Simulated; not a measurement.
Reactions of `C[B](Cl)[GeH3]`.

Calculated with an electronic-structure code (gas phase, PBE0-D4/def2-TZVP geometries, no zero-point term in ΔE). CBS: MP2 limit from def2 TZ/QZ plus the TZ coupled-cluster correction, frozen cores. This one scheme is used for every species, atoms too. DFT in def2-TZVPP. No spin–orbit coupling; open shells (•) take unrestricted orbitals. Spin–orbit coupling would lower the free atoms: a little for B, C, Cl; clearly for Ge. Bonds to Ge, Se are less sure, by a few kJ/mol each and by 10 to 20 or more in all where they break to atoms, as the def2 sets lack core-valence functions. Scalar relativity is left out up to krypton. One conformer a species, not always the lowest.

| reaction | CCSD/CBS(def2) (kcal/mol) | HF/CBS(def2) (kcal/mol) | r2SCAN-D4 (kcal/mol) | CCSD(T)/CBS(def2) (kcal/mol) |
| --- | --- | --- | --- | --- |
| `C[B](Cl)[GeH3]` + `CC(=O)O` → `CB(Cl)OC(C)=O` + GeH₄ | -26.2 | -31.2 | -26.6 | -26.0 |
| `C[B](Cl)[GeH3]` + `C[SiH2]O` → `O[SiH2][CH2][GeH3]` + `CBCl` | -0.2 | -2.0 | 1.3 | 0.0 |
| `C[B](Cl)[GeH3]` + `O=C[SeH]` → `O=C[Se][GeH3]` + `CBCl` | -18.0 | -21.3 | -17.6 | -18.0 |
| `C[B](Cl)[GeH3]` + H₂ → `C[BH][GeH3]` + HCl | 18.4 | 14.2 | 21.4 | 19.9 |
| `C[B](Cl)[GeH3]` + `O[SiH3]` → `CB(Cl)O[SiH3]` + GeH₄ | -36.1 | -41.7 | -36.9 | -35.8 |
| `C[B](Cl)[GeH3]` + CH₄ → `CB(C)Cl` + GeH₄ | -3.1 | -6.5 | -3.4 | -2.6 |
| `C[B](Cl)[GeH3]` + `[F][AlH2]` → `C[B]([GeH3])[AlH][F]` + HCl | 29.8 | 32.3 | 30.7 | 30.0 |
| `C[B](Cl)[GeH3]` + `CN[SiH2]F` → `C[N]([GeH3])[SiH2]F` + `CBCl` | -3.8 | -6.5 | -2.5 | -3.8 |
| `C[B](Cl)[GeH3]` + H–F → `C[B](F)[GeH3]` + HCl | -10.3 | -14.9 | -11.3 | -9.5 |
| `C[B](Cl)[GeH3]` → B• + C• + Cl• + Ge• + 6 H• | 778.8 | 602.1 | 795.0 | 788.4 |

Largest T1 diagnostic: 0.015, for `O=C[SeH]`.

Wall times of runs on species here (2 to 13 atoms): PBE0-D4/def2-TZVPP single point (22 runs), 0.05 to 11 s each on 2 to 4 threads, plus one NVIDIA H100 GPU for 2 of the runs; PBE0-D4/def2-TZVP vibrational analysis (20 runs), 0.15 s to 4.9 min each on 2 to 4 threads, plus one NVIDIA H100 GPU for one of the runs. They ran on various AMD EPYC and Arm Neoverse processors (where recorded). Some hosts and some GPUs were shared with other jobs. The program was a development build.
